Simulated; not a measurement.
Molecular dynamics of ClF2H2NSi

The input (input.yaml):

```yaml
crystal:
  periodic: [false, false, false]
  atoms:
    - { symbol: Si, position_ang: [-0.01991, 0.015914, 0.0801] }
    - { symbol: "N", position_ang: [0.036614, -0.099286, 1.760212] }
    - { symbol: H, position_ang: [-0.793713, -0.254536, 2.31795] }
    - { symbol: H, position_ang: [0.785818, 0.3348, 2.285167] }
    - { symbol: F, position_ang: [1.485649, 0.026111, -0.470826] }
    - { symbol: Cl, position_ang: [-0.947899, 1.663591, -0.691909] }
    - { symbol: F, position_ang: [-0.799259, -1.245892, -0.528994] }
basis:
  gaussian: { orbitals: def2-SVP }
hamiltonian:
  xc: pbe0
  dispersion: d4
md:
  timestep: 1.0
  n_steps: 300
  ensemble: nve
  temperature: 2000.0
  initial_velocities: maxwell_boltzmann
  seed: 719682
```

Launched with:

```bash
$ dft run input.yaml --threads 1 --pin off --max-ram 2048MiB --backend cpu --events-out ev --progress --plain --runs-dir out
```

It starts from a relaxed structure.

Output, in part (step lines, the closing report, with atoms numbered from 0):

```
md step     0: t =     0.00 fs  T =  2000.0 K  F+E_penalty+E_count = -27336.32011907 eV  E_kin = 1.292600 eV  conserved = -27335.02751908 eV  (25 SCF iters)
[... lines left out ...]
Total energy: -27335.55101739 eV, -1004.5629711872 hartree
Atom 0 at     0.067522     0.041297     0.116085 Å, force    -3.587487    -1.027190     1.447029 eV/Å
Atom 1 at    -0.024057    -0.279029     1.813025 Å, force    -0.139630    -0.270917    -1.406384 eV/Å
Atom 2 at    -0.715130    -1.024167     1.776081 Å, force    -0.118145    -0.191797     0.635449 eV/Å
Atom 3 at    -0.085066     0.221180     2.698306 Å, force     0.340160     0.226509    -0.616581 eV/Å
Atom 4 at     1.464831     0.244827    -0.524810 Å, force     2.249774    -0.731468    -0.510952 eV/Å
Atom 5 at    -0.869555     1.576040    -0.756013 Å, force    -0.728626     1.384006    -0.105300 eV/Å
Atom 6 at    -0.967108    -1.159384    -0.440698 Å, force     1.983953     0.610857     0.556739 eV/Å
Dipole moment:     0.000175    -0.028440     0.586130 e Å
```

The steps, from the saved trajectory:

| time (fs) | T (K) | potential energy less start (eV) | conserved less start (meV/atom) |
| --- | --- | --- | --- |
| 0 | 2000 | 0.000 | 0.00 |
| 10 | 972 | 0.676 | 1.60 |
| 20 | 1215 | 0.522 | 2.14 |
| 30 | 827 | 0.766 | 1.04 |
| 40 | 1097 | 0.587 | 0.45 |
| 50 | 1066 | 0.614 | 1.50 |
| 60 | 586 | 0.929 | 2.09 |
| 70 | 1252 | 0.489 | 0.86 |
| 80 | 766 | 0.805 | 1.16 |
| 90 | 1572 | 0.287 | 1.48 |
| 100 | 1096 | 0.595 | 1.57 |
| 110 | 1123 | 0.570 | 0.41 |
| 120 | 728 | 0.833 | 1.54 |
| 130 | 538 | 0.959 | 2.03 |
| 140 | 1000 | 0.651 | 0.63 |
| 150 | 910 | 0.711 | 0.96 |
| 160 | 1598 | 0.272 | 1.67 |
| 170 | 984 | 0.672 | 2.15 |
| 180 | 1159 | 0.550 | 0.95 |
| 190 | 717 | 0.833 | 0.61 |
| 200 | 736 | 0.828 | 1.63 |
| 210 | 1172 | 0.548 | 1.79 |
| 220 | 830 | 0.763 | 0.90 |
| 230 | 1464 | 0.354 | 1.02 |
| 240 | 591 | 0.925 | 2.01 |
| 250 | 1439 | 0.371 | 1.17 |
| 260 | 874 | 0.736 | 1.19 |
| 270 | 1592 | 0.272 | 1.13 |
| 280 | 945 | 0.696 | 2.01 |
| 290 | 1026 | 0.639 | 1.37 |
| 300 | 814 | 0.769 | 0.41 |

All steps were run. The conserved energy stayed within 2.4 meV per atom of its start (net change 0.41 meV per atom), so the integration is sound. Over the second half the temperature averaged 0.53 of the 2000 K drawn at the start: a run that starts near a minimum puts about half its kinetic energy into the potential. A run of 0.3 ps of so small a system gives no equilibrium averages.

The same pairs are bonded in the first frame and the last. Pairs count as bonded within 1.25 times the sum of covalent radii (0.12 Å more for H–H).

Last frame:

```xyz
7
Properties=species:S:1:pos:R:3
Si 0.068 0.041 0.116
N -0.024 -0.279 1.813
H -0.715 -1.024 1.776
H -0.085 0.221 2.698
F 1.465 0.245 -0.525
Cl -0.870 1.576 -0.756
F -0.967 -1.159 -0.441
```

Time of the run: 18 min on 1 thread of Arm Neoverse V1, with other jobs on the host, peak memory 0.17 GiB.
